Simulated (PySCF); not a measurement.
H5ClGaN (SMILES N.[Cl][GaH2]), singlet, at a GFN2-xTB geometry (such geometries of metal compounds can be far from the true shape); WB97X/6-31G, TDA run with PySCF.

Input for PySCF:
```python
from pyscf import gto, scf, dft, tdscf

mol = gto.Mole()
mol.atom = '''
    Ga   -0.371945   -0.398094    0.293021
    H     0.202844   -1.422217    1.306234
    H    -1.845003   -0.584732   -0.155397
    Cl    0.382334    1.539885    0.346647
    N     0.616155   -1.149985   -1.522194
    H     0.357048   -0.572219   -2.321863
    H     0.373848   -2.115765   -1.736078
    H     1.628787   -1.092308   -1.414171
'''
mol.basis = '6-31g'
mol.charge = 0
mol.spin = 0
mol.verbose = 4
mol.build()

mf = dft.RKS(mol)
mf.xc = 'wb97x'
mf.kernel()
td = mf.TDA()
td.nstates = 5
td.kernel()
td.analyze()
```

What does PySCF print? Leave out banner, timings and long lists.


```
PySCF version 2.14.0

[INPUT] verbose = 4
[INPUT] num. atoms = 8
[INPUT] num. electrons = 60
[INPUT] charge = 0
[INPUT] spin (= nelec alpha-beta = 2S) = 0
[INPUT] symmetry False subgroup None
[INPUT] Mole.unit = angstrom
[INPUT] Symbol           X                Y                Z      unit          X                Y                Z       unit  Magmom
[INPUT]  1 Ga    -0.371945000000  -0.398094000000   0.293021000000 AA   -0.702874183401  -0.752288631833   0.553729438746 Bohr   0.0
[INPUT]  2 H      0.202844000000  -1.422217000000   1.306234000000 AA    0.383319606011  -2.687600619701   2.468424514595 Bohr   0.0
[INPUT]  3 H     -1.845003000000  -0.584732000000  -0.155397000000 AA   -3.486550369001  -1.104983336269  -0.293657770579 Bohr   0.0
[INPUT]  4 Cl     0.382334000000   1.539885000000   0.346647000000 AA    0.722506548109   2.909960913326   0.655067891902 Bohr   0.0
[INPUT]  5 N      0.616155000000  -1.149985000000  -1.522194000000 AA    1.164364200281  -2.173156697358  -2.876529768456 Bohr   0.0
[INPUT]  6 H      0.357048000000  -0.572219000000  -2.321863000000 AA    0.674722933324  -1.081337193272  -4.387685168761 Bohr   0.0
[INPUT]  7 H      0.373848000000  -2.115765000000  -1.736078000000 AA    0.706470332216  -3.998216393940  -3.280711950883 Bohr   0.0
[INPUT]  8 H      1.628787000000  -1.092308000000  -1.414171000000 AA    3.077961345252  -2.064162963671  -2.672395883302 Bohr   0.0

nuclear repulsion = 273.404349385507
number of shells = 33
number of NR pGTOs = 178
number of NR cGTOs = 59
basis = 6-31g
ecp = {}

******** <class 'pyscf.dft.rks.RKS'> ********
method = RKS
initial guess = minao
damping factor = 0
level_shift factor = 0
DIIS = <class 'pyscf.scf.diis.CDIIS'>
diis_start_cycle = 1
diis_space = 8
diis_damp = 0
SCF conv_tol = 1e-09
SCF conv_tol_grad = None
SCF max_cycles = 50
direct_scf = True
direct_scf_tol = 1e-13
XC library pyscf.dft.libxc version 7.1.2
    S. Lehtola, C. Steigemann, M. J. T. Oliveira, and M. A. L. Marques,  SoftwareX 7, 1–5 (2018)
XC functionals = wb97x
    J.-D. Chai and M. Head-Gordon,  J. Chem. Phys. 128, 084106 (2008)
radial grids:
    Treutler-Ahlrichs [JCP 102, 346 (1995); DOI:10.1063/1.469408] (M4) radial grids

becke partition: Becke, JCP 88, 2547 (1988); DOI:10.1063/1.454033
pruning grids: <function nwchem_prune>
grids dens level: 3
symmetrized grids: False
atomic radii adjust function: <function treutler_atomic_radii_adjust>
small_rho_cutoff = 0
Set gradient conv threshold to 3.16228e-05
Initial guess from minao.
tot grids = 102728
init E= -2441.99686072853
  HOMO = -0.323592773929302  LUMO = 0.024082590980262  gap/eV = 9.46073
cycle= 1 E= -2442.47712284561  delta_E= -0.48  |g|=  0.3  |ddm|= 2.36
  HOMO = -0.323703075632094  LUMO = 0.0655623596041548  gap/eV = 10.59245
cycle= 2 E= -2442.50575018648  delta_E= -0.0286  |g|= 0.16  |ddm|= 0.698
  HOMO = -0.357390585741805  LUMO = 0.0691957691177594  gap/eV = 11.60801
cycle= 3 E= -2442.51216269418  delta_E= -0.00641  |g|= 0.0367  |ddm|= 0.223
  HOMO = -0.35840193746579  LUMO = 0.0733861253418238  gap/eV = 11.74955
cycle= 4 E= -2442.51241552425  delta_E= -0.000253  |g|= 0.0155  |ddm|= 0.0419
  HOMO = -0.357394298481578  LUMO = 0.0736229222980258  gap/eV = 11.72858
cycle= 5 E= -2442.51245618656  delta_E= -4.07e-05  |g|= 0.00194  |ddm|= 0.0153
  HOMO = -0.357346173425569  LUMO = 0.0736419542227145  gap/eV = 11.72778
cycle= 6 E= -2442.51245832153  delta_E= -2.13e-06  |g|= 0.000268  |ddm|= 0.00598
  HOMO = -0.357342759504783  LUMO = 0.0736609584291545  gap/eV = 11.72821
cycle= 7 E= -2442.51245836312  delta_E= -4.16e-08  |g|= 0.00017  |ddm|= 0.000854
  HOMO = -0.357342246431021  LUMO = 0.0736509264850986  gap/eV = 11.72792
cycle= 8 E= -2442.51245836996  delta_E= -6.85e-09  |g|= 2.73e-05  |ddm|= 0.00019
  HOMO = -0.357344571944707  LUMO = 0.073651254213464  gap/eV = 11.72799
cycle= 9 E= -2442.5124583705  delta_E= -5.37e-10  |g|= 3.94e-06  |ddm|= 8.5e-05
  HOMO = -0.357343949608172  LUMO = 0.0736516417283539  gap/eV = 11.72799
Extra cycle  E= -2442.51245837051  delta_E= -9.09e-12  |g|= 1.7e-06  |ddm|= 1.25e-05
converged SCF energy = -2442.51245837051

******** <class 'pyscf.tdscf.rks.TDA'> for <class 'pyscf.dft.rks.RKS'> ********
nstates = 5 singlet
deg_eia_thresh = 1.000e-03
wfnsym = None
conv_tol = 1e-05
eigh lindep = 1e-12
eigh level_shift = 0
eigh max_cycle = 100

Excitation energies (eV)
[6.96574528 7.56511229 8.2634993  8.38438563 8.56056662]

** Singlet excitation energies and oscillator strengths **
Excited State   1:      6.96575 eV    177.99 nm  f=0.0089
      30 -> 31       -0.66461
      30 -> 32       -0.14613
      30 -> 33       -0.12027
Excited State   2:      7.56511 eV    163.89 nm  f=0.0251
      30 -> 31       -0.14164
      30 -> 32        0.67472
Excited State   3:      8.26350 eV    150.04 nm  f=0.1670
      26 -> 31       -0.13622
      28 -> 31        0.11764
      29 -> 31       -0.65060
      29 -> 32        0.11977
Excited State   4:      8.38439 eV    147.88 nm  f=0.0647
      28 -> 31       -0.10455
      28 -> 32        0.11906
      29 -> 32        0.66003
Excited State   5:      8.56057 eV    144.83 nm  f=0.0243
      27 -> 32        0.15041
      27 -> 33       -0.10641
      30 -> 33        0.63860
      30 -> 35        0.16710

** Transition electric dipole moments (AU) **
state          X           Y           Z        Dip. S.      Osc.
  1        -0.1760      0.0720     -0.1257      0.0520      0.0089
  2         0.2842     -0.1162      0.2028      0.1354      0.0251
  3        -0.3333      0.4419      0.7201      0.8249      0.1670
  4        -0.3560     -0.2410      0.3607      0.3149      0.0647
  5        -0.2631      0.1076     -0.1878      0.1160      0.0243

** Transition velocity dipole moments (imaginary part, AU) **
state          X           Y           Z        Dip. S.      Osc.
  1        -0.0407      0.0166     -0.0290      0.0028      0.0072
  2         0.1067     -0.0436      0.0762      0.0191      0.0458
  3        -0.1148      0.0697      0.2007      0.0583      0.1280
  4        -0.1066     -0.0379      0.1277      0.0291      0.0630
  5        -0.1075      0.0440     -0.0767      0.0194      0.0410

** Transition magnetic dipole moments (imaginary part, AU) **
state          X           Y           Z
  1         0.5234      0.9829     -0.1703
  2        -0.5719      0.2951      0.9704
  3         0.3834     -0.1568      0.2737
  4        -0.7599      0.3108     -0.5425
  5        -0.2269     -0.0297      0.3009
```
